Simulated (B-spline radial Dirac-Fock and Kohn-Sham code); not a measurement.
# Electron momentum distribution of Fm⁶⁶⁺: Compton profiles

System: fermium as Fm⁶⁶⁺ in the configuration [Ar] 3d10 4s2 4p4.

The run's input, task.json:

```json
{"items": [{
  "Z": 100,
  "q": 66,
  "cfg": [[1, 0, 2], [2, 0, 2], [2, 1, 6], [3, 0, 2], [3, 1, 6], [3, 2, 10], [4, 0, 2], [4, 1, 4]],
  "A": 257,
  "rrms": 5.8852,
  "do": ["scatter"],
  "s": [0.0, 0.05, 0.1, 0.15, 0.2, 0.25, 0.3, 0.35, 0.4, 0.45, 0.5, 0.6, 0.7, 0.8, 0.9, 1.0, 1.1, 1.2, 1.4, 1.6, 1.8, 2.0, 2.5, 3.0, 3.5, 4.0, 5.0, 6.0],
  "pz": [0, 0.1, 0.15, 0.21, 0.31, 0.46, 0.67, 0.99, 1.4, 2.1, 3.1, 4.5, 6.7, 9.7, 14.0, 21.0, 31.0, 45.0, 66.0, 96.0, 140.0],
  "hv_scatter": [1000, 2000, 5000, 20000, 30000, 50000, 200000, 500000]
}]}
```

Launch: `python xray_run.py task.json out`

Method: the impulse approximation on relativistic Hartree-Fock (Dirac-Fock) wave functions, averaged over the configuration. Computed with a radial B-spline solver. pz is in atomic units of momentum; subshell profiles are per electron, for a selection of subshells; open shells are spread over both j values by their weights.

```tsv
pz	J total	J 1s1/2	J 3p3/2	J 4p1/2	J 4p3/2
0	1.042	0.00647	0.0330	0.0539	0.0584
0.67	1.038	0.00647	0.0330	0.0539	0.0584
0.99	1.033	0.00647	0.0330	0.0539	0.0584
1.4	1.025	0.00646	0.0330	0.0538	0.0583
2.1	1.004	0.00646	0.0330	0.0535	0.0578
3.1	0.9619	0.00645	0.0328	0.0521	0.0556
4.5	0.8832	0.00644	0.0323	0.0472	0.0488
6.7	0.7433	0.00641	0.0303	0.0333	0.0310
9.7	0.5890	0.00634	0.0247	0.0141	0.0114
14	0.4445	0.00620	0.0142	0.00541	0.00643
21	0.2575	0.00589	0.00356	0.00402	0.00332
31	0.1192	0.00531	0.00156	0.000675	0.000540
45	0.04968	0.00437	0.00117	0.000319	0.000429
66	0.01811	0.00302	0.000349	0.000186	0.000139
96	0.006632	0.00166	5.69e-05	5.21e-05	2.24e-05
140	0.002285	0.000708	6.53e-06	1.06e-05	2.53e-06
```

J(0) = 1.042. The 4s1/2 subshell gives the largest part, 16 %.

Mean momentum ⟨p⟩ by subshell (a.u.): 1s1/2 132, 2s1/2 46.9, 2p1/2 60.3, 2p3/2 45.7, 3s1/2 23.4, 3p1/2 27.6, 3p3/2 23.4, 3d3/2 27.9, 3d5/2 26.7, 4s1/2 14.4, 4p1/2 16.1, 4p3/2 14.5.
